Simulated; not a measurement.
A short molecular-dynamics run on [Cu(C2H2)2]+ (C₄H₄Cu⁺).

```yaml
crystal:
  periodic: [false, false, false]
  atoms:
    - {symbol: Cu, position_ang: [-0.000080, 0.000322, -0.000013]}
    - {symbol: C, position_ang: [-0.186261, 0.570658, 2.017815]}
    - {symbol: C, position_ang: [0.173911, -0.602895, 2.009383]}
    - {symbol: H, position_ang: [-0.500331, 1.591145, 2.203378]}
    - {symbol: H, position_ang: [0.486898, -1.626305, 2.179936]}
    - {symbol: C, position_ang: [0.594368, 0.191542, -2.010443]}
    - {symbol: C, position_ang: [-0.582007, -0.159330, -2.016844]}
    - {symbol: H, position_ang: [1.619315, 0.498494, -2.182864]}
    - {symbol: H, position_ang: [-1.605803, -0.463630, -2.200358]}
basis:
  gaussian: {orbitals: "6-31G*"}
total_charge: 1
hamiltonian: {xc: {name: r2SCAN}}
md: {timestep: 0.5 fs, n_steps: 15, ensemble: nvt_nose_hoover, temperature: 1000, initial_velocities: maxwell_boltzmann, seed: 353}
scf: {omitted_lower_state_checks: [starts]}
```

```sh
$ dft run in.yaml --threads 4 --pin off --events-out ev --progress --plain --max-ram 3916MiB
```

| step | time (fs) | potential energy (eV) | kinetic (eV) | T (K) | conserved (eV) |
| --- | --- | --- | --- | --- | --- |
| 0 | 0.0 | -48833.1757 | 0.9048 | 1000 | -48832.2709 |
| 1 | 0.5 | -48833.1713 | 0.9005 | 995 | -48832.2707 |
| 2 | 1.0 | -48833.1520 | 0.8815 | 974 | -48832.2705 |
| 3 | 1.5 | -48833.1211 | 0.8509 | 940 | -48832.2702 |
| 4 | 2.0 | -48833.0828 | 0.8128 | 898 | -48832.2700 |
| 5 | 2.5 | -48833.0410 | 0.7712 | 852 | -48832.2698 |
| 6 | 3.0 | -48832.9991 | 0.7296 | 806 | -48832.2696 |
| 7 | 3.5 | -48832.9598 | 0.6904 | 763 | -48832.2695 |
| 8 | 4.0 | -48832.9249 | 0.6555 | 724 | -48832.2694 |
| 9 | 4.5 | -48832.8952 | 0.6260 | 692 | -48832.2694 |
| 10 | 5.0 | -48832.8716 | 0.6023 | 666 | -48832.2694 |
| 11 | 5.5 | -48832.8542 | 0.5850 | 647 | -48832.2694 |
| 12 | 6.0 | -48832.8431 | 0.5739 | 634 | -48832.2694 |
| 13 | 6.5 | -48832.8380 | 0.5689 | 629 | -48832.2694 |
| 14 | 7.0 | -48832.8383 | 0.5692 | 629 | -48832.2695 |
| 15 | 7.5 | -48832.8425 | 0.5733 | 634 | -48832.2697 |

Velocities are drawn at the set temperature; a run this short doesn't reach equilibrium.

The 6-31G sets use Cartesian d functions.

Frames (Å, forces in eV/Å):

```xyz
9
time=0.0 fs
Cu    0.000    0.000    0.000    0.000   -0.001    0.000
C    -0.186    0.571    2.018   -0.208    0.709   -1.141
C     0.174   -0.603    2.009    0.215   -0.689   -1.152
H    -0.500    1.591    2.203    0.075   -0.245    0.143
H     0.487   -1.626    2.180   -0.076    0.242    0.147
C     0.594    0.192   -2.010    0.696    0.203    1.150
C    -0.582   -0.159   -2.017   -0.703   -0.221    1.143
H     1.619    0.498   -2.183   -0.244   -0.071   -0.146
H    -1.606   -0.464   -2.200    0.245    0.074   -0.144
9
time=0.5 fs
Cu    0.001    0.002    0.001   -0.010   -0.042   -0.087
C    -0.193    0.565    2.019   -0.156    0.805   -1.182
C     0.177   -0.603    2.008    0.237   -0.875   -1.115
H    -0.482    1.592    2.184   -0.003   -0.126    0.198
H     0.480   -1.627    2.194   -0.071    0.250    0.118
C     0.598    0.192   -2.011   -0.240   -0.133    1.152
C    -0.588   -0.163   -2.019   -0.052   -0.010    1.108
H     1.628    0.474   -2.195   -0.237   -0.032   -0.129
H    -1.620   -0.464   -2.215    0.533    0.163   -0.064
9
time=1.0 fs
Cu    0.002    0.004    0.002   -0.020   -0.082   -0.173
C    -0.199    0.560    2.020   -0.106    0.886   -1.213
C     0.181   -0.604    2.006    0.246   -1.017   -1.077
H    -0.464    1.593    2.165   -0.072   -0.021    0.245
H     0.474   -1.628    2.208   -0.062    0.242    0.090
C     0.602    0.193   -2.010   -1.106   -0.443    1.149
C    -0.594   -0.166   -2.020    0.588    0.197    1.076
H     1.636    0.450   -2.207   -0.237    0.002   -0.109
H    -1.632   -0.464   -2.229    0.770    0.235    0.012
9
time=1.5 fs
Cu    0.003    0.006    0.003   -0.030   -0.123   -0.255
C    -0.205    0.554    2.021   -0.058    0.959   -1.238
C     0.184   -0.605    2.004    0.242   -1.112   -1.039
H    -0.446    1.594    2.147   -0.131    0.060    0.284
H     0.467   -1.627    2.223   -0.048    0.220    0.064
C     0.605    0.194   -2.010   -1.873   -0.720    1.139
C    -0.600   -0.170   -2.021    1.204    0.397    1.048
H     1.643    0.426   -2.220   -0.254    0.030   -0.085
H    -1.643   -0.464   -2.243    0.947    0.289    0.082
9
time=2.0 fs
Cu    0.004    0.008    0.003   -0.039   -0.163   -0.331
C    -0.212    0.549    2.022   -0.009    1.029   -1.257
C     0.188   -0.606    2.002    0.222   -1.158   -1.000
H    -0.428    1.595    2.129   -0.178    0.107    0.314
H     0.460   -1.627    2.238   -0.029    0.185    0.038
C     0.608    0.195   -2.010   -2.521   -0.960    1.122
C    -0.606   -0.173   -2.022    1.785    0.584    1.027
H     1.650    0.402   -2.233   -0.291    0.051   -0.055
H    -1.652   -0.463   -2.257    1.060    0.325    0.143
9
time=2.5 fs
Cu    0.004    0.011    0.004   -0.048   -0.203   -0.401
C    -0.218    0.544    2.023    0.043    1.099   -1.273
C     0.191   -0.607    1.999    0.187   -1.157   -0.961
H    -0.410    1.596    2.112   -0.216    0.117    0.339
H     0.453   -1.626    2.253   -0.008    0.139    0.014
C     0.610    0.195   -2.009   -3.041   -1.162    1.095
C    -0.611   -0.177   -2.023    2.324    0.757    1.013
H     1.657    0.378   -2.246   -0.349    0.069   -0.017
H    -1.658   -0.461   -2.271    1.108    0.341    0.192
9
time=3.0 fs
Cu    0.005    0.013    0.005   -0.056   -0.242   -0.464
C    -0.224    0.540    2.023    0.102    1.166   -1.289
C     0.195   -0.609    1.997    0.137   -1.111   -0.920
H    -0.393    1.598    2.096   -0.246    0.090    0.360
H     0.446   -1.624    2.267    0.015    0.087   -0.008
C     0.612    0.196   -2.008   -3.433   -1.329    1.058
C    -0.616   -0.180   -2.024    2.817    0.913    1.007
H     1.662    0.354   -2.259   -0.427    0.084    0.027
H    -1.661   -0.459   -2.285    1.093    0.341    0.229
9
time=3.5 fs
Cu    0.006    0.015    0.006   -0.065   -0.280   -0.519
C    -0.230    0.535    2.023    0.169    1.226   -1.305
C     0.198   -0.611    1.994    0.073   -1.026   -0.878
H    -0.377    1.599    2.081   -0.272    0.033    0.379
H     0.439   -1.622    2.282    0.038    0.034   -0.030
C     0.614    0.196   -2.006   -3.702   -1.462    1.013
C    -0.620   -0.183   -2.024    3.258    1.051    1.011
H     1.666    0.330   -2.272   -0.519    0.100    0.078
H    -1.662   -0.455   -2.297    1.020    0.325    0.251
9
time=4.0 fs
Cu    0.007    0.017    0.007   -0.074   -0.318   -0.565
C    -0.237    0.531    2.022    0.248    1.270   -1.324
C     0.202   -0.613    1.991   -0.002   -0.909   -0.834
H    -0.361    1.601    2.067   -0.296   -0.047    0.397
H     0.432   -1.621    2.297    0.060   -0.016   -0.052
C     0.614    0.195   -2.005   -3.856   -1.564    0.959
C    -0.624   -0.186   -2.024    3.643    1.170    1.025
H     1.669    0.307   -2.285   -0.616    0.118    0.135
H    -1.660   -0.451   -2.310    0.895    0.296    0.259
9
time=4.5 fs
Cu    0.008    0.019    0.007   -0.082   -0.356   -0.602
C    -0.243    0.527    2.022    0.340    1.291   -1.345
C     0.205   -0.615    1.988   -0.088   -0.767   -0.786
H    -0.346    1.603    2.053   -0.320   -0.138    0.415
H     0.425   -1.619    2.312    0.079   -0.056   -0.076
C     0.614    0.195   -2.003   -3.907   -1.639    0.900
C    -0.627   -0.188   -2.024    3.963    1.268    1.047
H     1.671    0.283   -2.297   -0.711    0.140    0.194
H    -1.657   -0.446   -2.321    0.726    0.256    0.253
9
time=5.0 fs
Cu    0.009    0.020    0.008   -0.091   -0.393   -0.631
C    -0.249    0.524    2.021    0.445    1.281   -1.368
C     0.209   -0.617    1.984   -0.183   -0.608   -0.734
H    -0.332    1.604    2.041   -0.345   -0.228    0.433
H     0.419   -1.617    2.326    0.094   -0.084   -0.103
C     0.613    0.194   -2.002   -3.863   -1.686    0.839
C    -0.629   -0.191   -2.024    4.208    1.343    1.076
H     1.671    0.261   -2.309   -0.792    0.167    0.253
H    -1.651   -0.440   -2.332    0.526    0.209    0.235
9
time=5.5 fs
Cu    0.010    0.022    0.009   -0.100   -0.429   -0.649
C    -0.255    0.520    2.020    0.563    1.232   -1.392
C     0.213   -0.620    1.981   -0.284   -0.439   -0.678
H    -0.319    1.605    2.030   -0.372   -0.307    0.451
H     0.413   -1.616    2.340    0.107   -0.096   -0.134
C     0.611    0.193   -2.000   -3.732   -1.708    0.778
C    -0.630   -0.193   -2.024    4.362    1.390    1.108
H     1.669    0.238   -2.321   -0.853    0.199    0.309
H    -1.644   -0.434   -2.343    0.309    0.157    0.207
9
time=6.0 fs
Cu    0.011    0.024    0.010   -0.110   -0.464   -0.660
C    -0.261    0.517    2.018    0.690    1.144   -1.417
C     0.216   -0.622    1.977   -0.390   -0.268   -0.615
H    -0.306    1.605    2.019   -0.400   -0.365    0.469
H     0.407   -1.615    2.354    0.115   -0.091   -0.171
C     0.608    0.191   -1.997   -3.521   -1.701    0.720
C    -0.630   -0.195   -2.023    4.406    1.405    1.139
H     1.665    0.216   -2.331   -0.886    0.234    0.360
H    -1.637   -0.428   -2.353    0.094    0.107    0.176
9
time=6.5 fs
Cu    0.011    0.026    0.010   -0.119   -0.499   -0.661
C    -0.267    0.514    2.017    0.825    1.014   -1.441
C     0.219   -0.625    1.973   -0.500   -0.098   -0.547
H    -0.295    1.604    2.010   -0.428   -0.398    0.485
H     0.401   -1.614    2.368    0.121   -0.071   -0.214
C     0.605    0.189   -1.995   -3.232   -1.667    0.669
C    -0.630   -0.196   -2.022    4.318    1.384    1.161
H     1.659    0.195   -2.341   -0.885    0.273    0.401
H    -1.629   -0.421   -2.362   -0.100    0.061    0.147
9
time=7.0 fs
Cu    0.012    0.028    0.011   -0.129   -0.534   -0.655
C    -0.273    0.512    2.015    0.963    0.845   -1.463
C     0.223   -0.628    1.970   -0.611    0.067   -0.475
H    -0.284    1.602    2.002   -0.455   -0.400    0.499
H     0.395   -1.613    2.381    0.125   -0.039   -0.261
C     0.601    0.187   -1.993   -2.866   -1.601    0.628
C    -0.628   -0.197   -2.021    4.077    1.324    1.167
H     1.650    0.174   -2.350   -0.848    0.313    0.432
H    -1.621   -0.414   -2.371   -0.255    0.023    0.128
9
time=7.5 fs
Cu    0.013    0.030    0.012   -0.139   -0.567   -0.641
C    -0.278    0.509    2.012    1.100    0.645   -1.481
C     0.226   -0.630    1.966   -0.722    0.225   -0.399
H    -0.275    1.600    1.995   -0.481   -0.371    0.511
H     0.390   -1.612    2.393    0.127    0.002   -0.313
C     0.596    0.184   -1.990   -2.423   -1.503    0.598
C    -0.626   -0.198   -2.020    3.666    1.220    1.152
H     1.640    0.154   -2.358   -0.771    0.353    0.449
H    -1.615   -0.408   -2.380   -0.357   -0.003    0.125
```

Run time 17 s (4 threads of INTEL XEON PLATINUM 8581C on a shared host).

Hardware used: 4 threads of Intel Xeon Platinum 8581C. The machine was shared, and the program was a development build.
